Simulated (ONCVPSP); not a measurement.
# Before and after: ONCV potential for thorium (Th)

| Quantity | Value |
| --- | --- |
| Element | Th (Z = 90) |
| Generator | ONCVPSP 4.0.1 |
| Type | optimised norm-conserving Vanderbilt (ONCV) |
| Functional | PBE |
| Relativity | scalar-relativistic |
| Frozen core | [Xe] 4f14 5d10 |
| Valence charge | 12 |
| Reference configuration | 6s2 6p6 6d2.5 7s1.5 |
| Partial waves | 6s+7s: rc 2.45 bohr, ncon 4, nbas 7, qcut 4.7 1/bohr, 2 projectors; 6p: rc 2.70 bohr, ncon 4, nbas 7, qcut 4.3 1/bohr, 2 projectors, debl 2.6 Ha; 6d: rc 4.00 bohr, ncon 4, nbas 9, qcut 3.6 1/bohr, 1 projector; f scattering state at 0.32 Ha: rc 4.25 bohr, ncon 5, nbas 8, qcut 2.5 1/bohr, 3 projectors, debl 3.5 Ha |
| Local potential | polynomial inside 2.30 bohr (lpopt 5, dvloc0 0 Ha) |
| Core correction | none |

In the f channel the program set the typed energies aside and used -0.121, 3.379, 6.879 Ha.

All-electron outer shells of the reference configuration (PBE, scalar-relativistic, ld1.x):

```json
{"shell": "6s", "level (eV)": "-45.35", "outermost node (bohr)": "0.81", "outermost maximum (bohr)": "1.42"}
{"shell": "6p", "level (eV)": "-22.85", "outermost node (bohr)": "0.93", "outermost maximum (bohr)": "1.67"}
{"shell": "7s", "level (eV)": "-4.21", "outermost node (bohr)": "1.82", "outermost maximum (bohr)": "3.53"}
{"shell": "6d", "level (eV)": "-2.79", "outermost node (bohr)": "1.13", "outermost maximum (bohr)": "2.43"}
```

Change: all radii scaled by about 1.14 (s 2.80, p 3.08, d 4.56, f 4.84 bohr); local potential polynomial inside 2.62 bohr (lpopt 5, dvloc0 0 Ha).

Cutoffs: the cutoffs (Ha) at which the residual kinetic energy of the hardest occupied pseudo-wave falls to 1 and 0.1 mHa per electron; they do not see the model core or the augmentation charge, which bear on the density cutoff. Errors are all-electron minus pseudo energies relative to the spin-unpolarised reference configuration.

Q: What does the change do?

A: The potential gets softer (8.4 Ha and 10 Ha → 6.9 Ha and 8.8 Ha); of the 4 tests that both files solve, the error grows in 2 and shrinks in 1 by more than 15 % and 0.3 meV (median size 1.7 → 1.8 meV); neither file shows a bound ghost. A larger radius leaves more room for a smooth pseudo-wave, so fewer plane waves are needed.

| quantity | base | changed |
| --- | --- | --- |
| cutoff, loose | 8.4 Ha | 6.9 Ha |
| cutoff, tight | 10 Ha | 8.8 Ha |
| loose cutoff by channel | s 8.4 Ha, p 4.4 Ha, d 4.1 Ha | s 6.9 Ha, p 4.5 Ha, d 3.8 Ha |
| bound ghosts | none | none |
| GHOST(+) flags under 300 eV | f at 211.7 eV | f at 179.2 eV |
| error for 6s2 6p6 6d2 7s2, meV [ΔE -0.69 eV] | +0.9 | +1.8 |
| error for 6s2 6p6 6d2 7s1, meV [ΔE 6.20 eV] | +0.2 | +0.4 |
| error for 6s2 6p6 6d2 7s0, meV [ΔE 18.38 eV] | -4.8 | -12 |
| error for 6s2 6p6 6d3 7s1, meV [ΔE 0.73 eV] | -2.6 | -1.9 |

Base: The cutoffs count occupied waves only; projector 3 of the f channel, the hardest unoccupied one, needs 22 Ha at the loose tolerance. Changed file: The cutoffs count occupied waves only; projector 3 of the f channel, the hardest unoccupied one, needs 18 Ha at the loose tolerance.

Of two timed runs behind this, the shorter took 6.3 s of wall time and the longer 6.6 s, on one thread (processor not recorded).
